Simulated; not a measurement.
Md LXVIII, configuration [Ar] 3d10 4s2 4p4.

All-electron calculation, Dirac Kohn-Sham, PBE, spin-unpolarised, spherical densities, finite nucleus; open shells fill j = l - 1/2 first; Fermi nuclear charge, rms radius 5.89 fm (estimated from 0.836 A^(1/3) + 0.57 fm). Program: a radial shooting solver on a logarithmic mesh with Libxc functionals.

Energy parts (eV):
total: -865880.09
kinetic: 1152602.11
electron-nucleus: -2144020.21
Hartree: 136329.46
exchange-correlation: -10791.45

Orbitals (lengths in bohr, moments of r in powers of bohr):
orbital,occ.,eigenvalue (eV),<r>
1s1/2,2,-150092.2,0.01181
2s1/2,2,-32527.50,0.04859
2p1/2,2,-31669.88,0.03871
2p3/2,4,-25493.45,0.05019
3s1/2,2,-11425.57,0.1255
3p1/2,2,-11038.53,0.1169
3p3/2,4,-9525.635,0.1362
3d3/2,4,-8941.147,0.1165
3d5/2,6,-8647.789,0.1220
4s1/2,2,-5554.172,0.2501
4p1/2,2,-5380.058,0.2443
4p3/2,2,-4853.279,0.2717

The highest occupied level is 4p3/2 at -4853.3 eV. The electron density at the nucleus is 1.329e+07 e/bohr^3.

Time and hardware: the calculation behind this took 0.08 s (wall time) on one thread (processor not recorded).
